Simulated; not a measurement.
All-electron atom: neutral promethium in [Kr] 4d10 4f5 5s2 5p5 6s2 5f1 (not the ground configuration). Calculated with a radial shooting solver on a logarithmic mesh with Libxc functionals: Dirac Kohn-Sham, PBEsol, spin-unpolarised, spherical densities, point nucleus; open shells are shared between the two j in proportion to 2j + 1.

Spin-orbit splittings of the eigenvalues, e(l+1/2) - e(l-1/2), with zeta = 2 splitting/(2l+1) and mean radii in bohr:

shell,occ.,splitting (eV),zeta (eV),<r> j=l-1/2,<r> j=l+1/2
2p,6,559.9,373.3,0.08246,0.08898
3p,6,112.6,75.05,0.2499,0.2625
3d,10,24.41,9.763,0.2339,0.2379
4p,6,24.60,16.40,0.6084,0.6371
4d,10,4.369,1.748,0.6830,0.6932
4f,5,0.4859,0.1388,0.9993,1.013
5p,5,3.462,2.308,1.596,1.682
5f,1,0.0001491,0.00004261,16.64,16.64

The calculation behind this took 0.22 s (wall time) on one thread (processor not recorded).
